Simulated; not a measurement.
Ac2+, configuration [Rn] 7s1. Method: scalar-relativistic Kohn-Sham, PBE, spin-unpolarised, spherical densities, finite nucleus; Fermi nuclear charge, rms radius 5.6697 fm; computed with a radial shooting solver on a logarithmic mesh with Libxc functionals.

Normalised radial functions P(r) = r R(r), r in bohr:

r	5p
0.0007726	0.0030
0.001064	0.0050
0.001453	0.0082
0.002002	0.0137
0.002735	0.0225
0.003736	0.0367
0.005145	0.0598
0.007029	0.0945
0.009679	0.1467
0.01322	0.2153
0.01807	0.2953
0.02488	0.3657
0.03399	0.3747
0.0468	0.2535
0.06394	-0.0279
0.08735	-0.3794
0.1203	-0.5246
0.1643	-0.1726
0.2263	0.5131
0.3092	0.7382
0.4224	0.0327
0.5817	-1.0171
0.7947	-1.3260
1.094	-0.8293
1.495	-0.2843
2.043	-0.0504
2.813	-0.0037
3.843	-0.0001
5.292	0.0000
7.23	0.0000
9.877	0.0000

5p: eigenvalue -189.34 eV, 3 radial nodes at r = 0.0623, 0.179, 0.426 bohr, <r> = 0.805 bohr, 90 % of the charge inside 1.15 bohr.

Time and hardware: the calculation behind this took 0.16 s of wall time on one thread (processor not recorded).
